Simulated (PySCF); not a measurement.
Compound: C3H2FNSe.
SMILES with atom numbers: `[F:1][c:2]1[cH:3][se:4][cH:5][n:6]1`

Geometry (PBE0-D3(BJ)/def2-SVP, Å), atoms numbered from 1 in this order:
```xyz
8
C3H2FNSe angstrom
F     -1.5795   -1.0500   -1.2181
C     -0.6547   -0.4301   -0.5107
C     -0.9063    0.6858    0.2343
Se     0.6624    1.2192    1.0575
C      1.4177   -0.2538    0.1901
N      0.5975   -0.9392   -0.5367
H     -1.8572    1.2012    0.3478
H      2.4765   -0.4999    0.3030
```

NICS = −σ at a ghost point: NICS(0) at the centroid of the ring atoms, NICS(1) 1 Å to either side along the normal of their mean plane, zz for the tensor component along that normal. Level: GIAO PBE0/pcSseg-1 (PySCF, non-relativistic, gas phase) on the PBE0-D3(BJ)/def2-SVP geometry, one conformer. Spin–orbit coupling is left out although an atom past zinc is present.

Ring bond lengths (Å), with Mayer bond orders in brackets: C2–C3 1.365 (1.54), C3–Se4 1.850 (1.18), Se4–C5 1.869 (1.18), C5–N6 1.293 (1.63), N6–C2 1.352 (1.29).

Question: What do the NICS probes read (ppm)?

Answer: 
```tsv
ring	type	NICS(0)	NICS(1), two faces	NICS(1)zz, two faces	rms pucker (Å)	centre to ring atoms, mean (Å)
C2–C3–Se4–C5–N6	5-membered ring with N and Se; formal bonds all aromatic	-13.1	-11.1 / -11.1	-24.6 / -24.6	0.00	1.30
```

Question: What can be read from them?

Answer: 
- C2–C3–Se4–C5–N6: mean NICS(1)zz -24.6 ppm, shielded.

Question: List the ring angles and the Hirshfeld charges of the ring atoms.

Answer: 
- C2–C3–Se4–C5–N6: C2 119.3° (+0.108 e), C3 108.8° (-0.131 e), Se4 84.8° (+0.159 e), C5 115.0° (-0.011 e), N6 112.2° (-0.182 e); sum 540.0° against 540° for a flat convex ring.

Question: How do the values depend on the level or the medium?

Answer: 
```
                             level  NICS(0), C2–C3–Se4–C5–N6  mean NICS(1)zz, C2–C3–Se4–C5–N6
                PBE0/pcSseg-1, gas                     -13.1                            -24.6
                WP04/pcSseg-2, gas                     -12.7                            -23.1
PBE0/pcSseg-1, IEF-PCM cyclohexane                     -13.0                            -24.6
      PBE0/pcSseg-1, IEF-PCM water                     -12.9                            -24.6
```

The geometry is the same throughout; the continuum's cavity takes Bondi-type radii × 1.2.

Wall times with 8 atoms in the input: PBE0/pcSseg-1 NMR shielding (3 runs), 8.4 to 12 s each; WP04/pcSseg-2 NMR shielding, 36 s. They ran on one thread of AMD EPYC 9R14 or Arm Neoverse V1. Each time covers all that its run computed. The machines were shared with other jobs.
